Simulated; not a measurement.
Reactions of CH$_{5}$BFNO, SMILES `COB(N)F`.

Calculated with an electronic-structure code (gas phase, PBE0-D4/def2-TZVP geometries, no zero-point term in ΔE). CCSD(T)/CBS adds triple-zeta CCSD(T) − MP2 to the extrapolated MP2 energy (def2 sets, frozen cores). Small cases extrapolate CCSD(T) itself. For Br, Se outer-core shells are correlated without core-valence functions, which leaves a few kJ/mol of doubt a bond. Scalar relativity is left out up to krypton. Each species was taken in one conformer, which may not be the lowest.

(1) Order these by ΔE at CCSD(T)/CBS, lowest first. (An estimate is asked.)
A. `COB(N)F` + `Cl[SiH2][SeH]` → `C[Se][SiH2]Cl` + `NB(O)F`
B. `COB(N)F` + H₂S → `NB(F)S` + CH₃OH
C. `COB(N)F` + `F[SiH2]SS` → `COB(F)F` + `N[SiH2]SS`
D. `COB(N)F` + `[OH][Al]([OH])[Br]` → `C[O][Al]([OH])[Br]` + `NB(O)F`

Largest T1 diagnostic: 0.012, for `F[SiH2]SS`.

Extrapolated directly: `COB(N)F` + H₂S → `NB(F)S` + CH₃OH.

Results:

(1) A (-12.3 kcal/mol), D (+2.9 kcal/mol), C (+9.0 kcal/mol), B (+15.8 kcal/mol).

Wall-clock times of runs on species here: PBE0-D4/def2-TZVP vibrational analysis (10 runs), 2.9 s to 2.7 min each. They ran on 2 to 4 threads of various Arm Neoverse and Intel Xeon processors (where recorded). Some shared hosts; development build.
